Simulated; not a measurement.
Correlation energies from several functionals, in hartree. Species: Cn [Rn] 5f14 6d10 7s2; H 1s1; Si12+ [He]. Method: non-relativistic Kohn-Sham, exchange-only LDA, spin-polarised, spherical densities, point nucleus; computed with a radial shooting solver on a logarithmic mesh with Libxc functionals. Every spin shell is full or empty, so the densities are truly spherical. Functionals are evaluated on that one density, not self-consistently.

functional,Cn,H,Si12+
PW92,-12.201,-0.021565,-0.22123
Wigner,-6.0860,0,-0.11033
Chachiyo,-12.082,-0.021607,-0.21906
PBE,-7.4162,-0.0056618,-0.048020
PBEsol,-8.2389,-0.0075997,-0.062393
LYP,-6.2563,0,-0.050173
AM05,-11.578,-0.018837,-0.19282
OP (B88),-6.1727,0,-0.078955
TPSS,-7.4112,0,-0.048993
revTPSS,-7.4633,0,-0.050945
SCAN,-7.4754,0,-0.044572

Cost: 3 timed runs behind this took 0.06 to 0.38 s of wall time each, on one thread (processor not recorded).
